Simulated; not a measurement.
`CB(O)[SiH2][AlH2]` + `C[B-]1(F)OC(C(F)(F)F)=CC(C(F)(F)F)=[O+]1` → `C[B-]1(O)OC(C(F)(F)F)=CC(C(F)(F)F)=[O+]1` + `CB(F)[SiH2][AlH2]`  (redistribution)

Program: an electronic-structure code. Geometries: PBE0-D4/def2-TZVP. ΔE: electronic, gas phase. CBS: MP2 limit from def2 TZ/QZ plus the TZ coupled-cluster correction, frozen cores. DFT in def2-TZVPP. Each species was taken in one conformer, which may not be the lowest.

```csv
level,ΔE (kJ/mol),difference from CCSD(T)/CBS
r2SCAN-D4,43.3,1.5
PBE0-D4,43.3,1.5
ωB97X-V,41.7,-0.1
B2PLYP,42.4,0.6
r2SCAN,43.7,1.9
PBE0,44.3,2.5
CCSD(T)/def2-TZVPP,42.2,0.4
MP2/def2-QZVPP,40.8,-1.0
SCS-MP2/def2-QZVPP,41.1,-0.7
HF/CBS(def2),42.3,0.5
CCSD(T)/CBS,41.8,0
```

Largest T1 diagnostic among the species: 0.015.

CCSD(T)/CBS has its own doubt, a few kJ/mol and more with outer-core shells, so smaller differences from it don't rank the levels.

Wall-clock time of a run on species here: PBE0-D4/def2-TZVP vibrational analysis, 3.4 min. It ran on 4 threads of Arm Neoverse V1. Shared host; development build.
